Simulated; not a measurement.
Species: Rn3+. Configuration: [Xe] 4f13.5 5d10 6s2 6p3.5 (fractional occupations, a model configuration).

All-electron calculation, Dirac Kohn-Sham, PBE, spin-unpolarised, spherical densities, point nucleus; open shells are shared between the two j in proportion to 2j + 1. Program: a radial shooting solver on a logarithmic mesh with Libxc functionals.

Energy parts (eV):
| part | energy |
|---|---|
| total | -642598.11 |
| kinetic | 762906.23 |
| electron-nucleus | -1635288.76 |
| Hartree | 241285.98 |
| exchange-correlation | -11501.57 |

Orbitals (lengths in bohr, moments of r in powers of bohr; <r^-3> diverges for s and p1/2; r(max) is where P^2 peaks):
orbital     occ.  eigenvalue (eV)  <r^-3>    r(max)
1s1/2          2        -98499.44       -  0.009113
2s1/2          2        -17954.76       -   0.05362
2p1/2          2        -17271.34       -   0.03889
2p3/2          4        -14519.78   27700   0.04708
3s1/2          2        -4437.354       -    0.1510
3p1/2          2        -4128.494       -    0.1403
3p3/2          4        -3506.109    6674    0.1568
3d3/2          4        -3006.889    1178    0.1213
3d5/2          6        -2876.676   940.3    0.1257
4s1/2          2        -1090.490       -    0.3377
4p1/2          2        -954.5407       -    0.3345
4p3/2          4        -797.4675    1697    0.3671
4d3/2          4        -578.1169   276.3    0.3565
4d5/2          6        -548.7955   215.1    0.3661
4f5/2    5.78571        -262.7229   50.23    0.3176
4f7/2    7.71429        -255.5896   47.40    0.3219
5s1/2          2        -238.2039       -    0.7176
5p1/2          2        -188.6268       -    0.7452
5p3/2          4        -155.1880   358.4    0.8177
5d3/2          4         -83.7520   44.66    0.9101
5d5/2          6         -79.1045   34.21    0.9359
6s1/2          2         -52.3140       -     1.598
6p1/2    1.16667         -39.2900       -     1.776
6p3/2    2.33333         -34.2286   53.80     1.967

The highest occupied level is 6p3/2 at -34.229 eV. Summed over all electrons, <r^2> = 49.64 bohr^2, which gives a Langevin (diamagnetic) susceptibility term of -39.3 x 10^-6 cm^3/mol. The density falls to 0.001 e/bohr^3 at r = 3.79 bohr.

Timing: the calculation behind this took 0.18 s of wall time on one thread (processor not recorded).
